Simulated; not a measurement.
Isolated molecules relaxed with PBE0-D4/def2-TZVP; ΔE leaves out vibrations. CBS: MP2 limit from def2 TZ/QZ plus the TZ coupled-cluster correction, frozen cores. One conformer a species, not always the lowest.

`BC(=C)NCF` + `NCS` → `BSCN` + `C=CNCF`  (ligand exchange at a B–C bond)

| species | HF/def2-TZVPP energy (Eh) |
| --- | --- |
| `BC(=C)NCF` | -296.32979 |
| `NCS` | -492.79710 |
| `BSCN` | -518.08686 |
| `C=CNCF` | -271.06882 |

(1) Work out ΔE.

Largest T1 diagnostic among the species: 0.013.

Answers

(1) ΔE = (-518.08686) + (-271.06882) − (-296.32979) − (-492.79710) = -0.02879 Eh = -75.6 kJ/mol. CCSD(T)/CBS gives -78.8 kJ/mol.

In def2-TZVPP, CCSD(T) changes the Hartree–Fock value by −3.9 kJ/mol (the triples alone add −0.8 kJ/mol) and MP2 changes it by −5.9 kJ/mol.

Wall times of runs on species here: PBE0-D4/def2-TZVP vibrational analysis (3 runs), 53 s to 3.8 min each. They ran on 2 to 4 threads of Arm Neoverse V1 or Arm Neoverse V2. Shared hosts; development build.
